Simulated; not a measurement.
Consider the redistribution: `[CH3][SnH2][SiH3]` + `C=C1[SiH2]C1O` → `[CH3][SnH2][SiH2]O` + `C=C1C[SiH2]1`.

Gas-phase electronic energies from the program, PBE0-D4/def2-TZVP geometries. CCSD(T)/CBS is the MP2 limit (def2-TZVPP, def2-QZVPP) plus CCSD(T) − MP2 in def2-TZVPP, frozen cores. Functionals use def2-TZVPP. B3LYP here is the variant with VWN-RPA as its local correlation; programs differ in this. Elements past krypton have def2 core potentials. For Sn outer-core shells are correlated without core-valence functions, which leaves a few kJ/mol of doubt a bond. Each species was taken in one conformer, which may not be the lowest.

`[CH3][SnH2][SiH3]`:

Cartesian coordinates in Å:
```
C -1.729 -0.879 0.113
Sn -0.246 0.546 0.725
Si 1.854 0.362 -0.735
H -2.612 -0.788 0.746
H -2.014 -0.697 -0.923
H -1.331 -1.890 0.201
H -0.907 2.122 0.611
H 0.151 0.268 2.367
H 1.512 0.609 -2.162
H 2.885 1.350 -0.318
H 2.437 -1.003 -0.625
```

`C=C1[SiH2]C1O`:

Cartesian coordinates in Å:
```
C 0.922 -0.845 -1.272
C 0.076 -0.111 -0.558
Si -1.748 -0.453 -0.057
C 0.190 0.922 0.373
O 0.924 0.853 1.493
H 0.587 -1.736 -1.791
H 1.966 -0.562 -1.378
H -1.612 -0.849 1.384
H -2.374 0.907 0.033
H -0.254 1.897 0.224
H 1.324 -0.024 1.549
```

`[CH3][SnH2][SiH2]O`:

```xyz
12

C     1.173    1.173    1.350
Sn   -0.107   -0.502    0.943
Si   -0.448   -0.854   -1.585
O    -1.293    0.392   -2.275
H     2.163    0.991    0.934
H     0.758    2.074    0.899
H     1.260    1.320    2.427
H    -1.624   -0.219    1.696
H     0.562   -1.903    1.669
H     0.859   -0.871   -2.290
H    -1.127   -2.162   -1.825
H    -2.176    0.561   -1.944
```

`C=C1C[SiH2]1`:

```xyz
10

C    -0.556   -0.393    1.635
C    -0.193   -0.063    0.409
C     0.950   -0.381   -0.521
Si   -0.350    0.781   -1.192
H     0.041   -1.067    2.246
H    -1.466   -0.004    2.080
H     1.003   -1.400   -0.902
H     1.928    0.014   -0.249
H    -0.045    2.224   -1.305
H    -1.313    0.289   -2.202
```

```csv
level,ΔE (kJ/mol)
PBE-D4,-192.6
B3LYP-D4,-219.4
```

Task: What does CCSD(T)/CBS give? (Estimate.)

Result: Computed: -240.3 kJ/mol. The listed levels differ from it by 47.7, 20.9 kJ/mol.

Largest T1 diagnostic among the species: 0.023, so the coupled-cluster value is less sure than usual.

The D4 term adds +5.0 kJ/mol with B3LYP and +2.6 kJ/mol with PBE0; it sums over pairs of atoms, weighted by their polarisabilities, and B3LYP, whose exchange is more repulsive, gets the larger term. In def2-TZVPP, CCSD(T) changes the Hartree–Fock value by +64.3 kJ/mol (the triples alone add +20.3 kJ/mol) and MP2 changes it by +48.4 kJ/mol. From PBE to PBE0 (25 % exact exchange), in def2-TZVPP and without D4, ΔE moves by −30.8 kJ/mol.

CCSD(T)/CBS has its own doubt, a few kJ/mol and more with outer-core shells, so smaller differences from it don't rank the levels.

Wall times of runs on species here (10 to 12 atoms): PBE-D4/def2-TZVPP single point (4 runs), 2 to 2.9 s each; PBE0-D4/def2-TZVPP single point (4 runs), 2.4 to 3.5 s each; B3LYP-D4/def2-TZVPP single point (4 runs), 3.6 to 5.5 s each; PBE0-D4/def2-TZVP relaxation (4 runs), 16 to 42 s each; CCSD(T)/def2-TZVPP single point (4 runs), 70 s to 4.3 min each; PBE0-D4/def2-TZVP vibrational analysis (2 runs), 2 to 2.2 min each. They ran on 2 to 4 threads of various Arm Neoverse and Intel Xeon processors (where recorded). Some hosts were shared, and the program was a development build.
